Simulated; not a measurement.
U2+, 90 electrons, occupied as [Rn] 5f4. All-electron calculation, Dirac Kohn-Sham, PBE, spin-unpolarised, spherical densities, point nucleus; open shells fill j = l - 1/2 first. Program: a radial shooting solver on a logarithmic mesh with Libxc functionals.

Normalised radial functions P(r) = r R(r) (large component), r in bohr:

r           5p3/2    5d3/2    6p3/2
0.001325   0.0050   0.0001   0.0019
0.002058   0.0111   0.0003   0.0043
0.003221   0.0244   0.0009   0.0094
0.005001   0.0512   0.0026   0.0198
0.007828   0.1039   0.0075   0.0403
0.01215    0.1923   0.0211   0.0744
0.01902    0.3139   0.0579   0.1215
0.02954    0.3978   0.1427   0.1537
0.04623    0.2769   0.3021   0.1063
0.07178   -0.1677   0.4693  -0.0663
0.1124    -0.5505   0.3771  -0.2119
0.1745    -0.0274  -0.2147  -0.0024
0.2731     0.7854  -0.6939   0.2984
0.424     -0.0568   0.0239  -0.0756
0.6636    -1.3297   1.1390  -0.4348
1.03      -0.8959   1.0143   0.2437
1.613     -0.1657   0.3128   0.8501
2.504     -0.0076   0.0332   0.5653
3.919     0.0000   0.0008   0.1339
6.086     0.0000   0.0000   0.0091

5p3/2: eigenvalue -201.28 eV, 3 radial nodes at r = 0.0625, 0.177, 0.417 bohr, <r> = 0.775 bohr, 90 % of the charge inside 1.10 bohr. 5d3/2: eigenvalue -111.77 eV, 2 radial nodes at r = 0.153, 0.420 bohr, <r> = 0.871 bohr, 90 % of the charge inside 1.27 bohr. 6p3/2: eigenvalue -31.776 eV, 4 radial nodes at r = 0.0623, 0.175, 0.402, 0.917 bohr, <r> = 1.91 bohr, 90 % of the charge inside 2.76 bohr.

Time and hardware: the calculation behind this took 0.19 s of wall time on one thread (processor not recorded).
